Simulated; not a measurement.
The numbers below are computed, except where a source is named.
Species: Cu II. Configuration: [Ne] 3s1 3p6 3d10 4s1 (not the ground configuration).

Code: a radial shooting solver on a logarithmic mesh with Libxc functionals. Model: scalar-relativistic Kohn-Sham, LDA (Slater exchange, Perdew-Wang correlation), spin-polarised, spherical densities, finite nucleus; open shells are filled with parallel spins first; Fermi nuclear charge, rms radius 3.8823 fm.

Energy parts (eV):
part                       energy
total                  -44839.134
kinetic                 45485.190
electron-nucleus      -107644.601
Hartree                 19069.256
exchange-correlation    -1748.979

Orbitals (lengths in bohr, moments of r in powers of bohr; r(max) is where P^2 peaks; r(90%) holds 90 % of the orbital's charge):
orbital  occ.  eigenvalue (eV)  r(90%)   r(max)
1s up       1        -8853.824  0.0933  0.03417
1s down     1        -8852.976  0.0933  0.03417
2s up       1        -1077.751   0.365   0.1969
2s down     1        -1077.004   0.365   0.1969
2p up       3        -934.0569   0.338   0.1581
2p down     3        -933.3264   0.338   0.1581
3s up       1        -130.9282    1.06   0.6127
3s down     0        -129.2713    1.07   0.6131
3p up       3         -88.6174    1.15   0.6172
3p down     3         -87.0468    1.15   0.6178
3d up       5         -20.7560    1.61   0.5913
3d down     5         -19.4087    1.63   0.5925
4s up       1         -14.4605    3.63    2.029
4s down     0         -13.3802    3.69    2.027
4p up       0          -8.3007    4.67    2.536
4p down     0          -7.3766    4.92    2.587
5s up       0          -3.5060    9.41    5.775
5s down     0          -3.3371    9.76    5.987
4d up       0          -2.3903    9.65    4.927
4d down     0          -2.1509    10.7    5.534
4f up       0          -0.8871    24.3    14.56
4f down     0          -0.8819    24.6    14.76

The highest occupied level is 4s up at -14.461 eV. The configuration is held as typed, so some empty levels lie below it. The spin density at the nucleus is 156.3 e/bohr^3 (1s 1.0, 2s 0.1, 3s 144.3, 4s 10.9). The electron density at the nucleus is 2.216e+04 e/bohr^3 (large components only). Summed over all electrons, <r^2> = 23.07 bohr^2, which gives a Langevin (diamagnetic) susceptibility term of -18.3 x 10^-6 cm^3/mol.

Run time: the run behind this needed 0.16 s on one thread (processor not recorded).
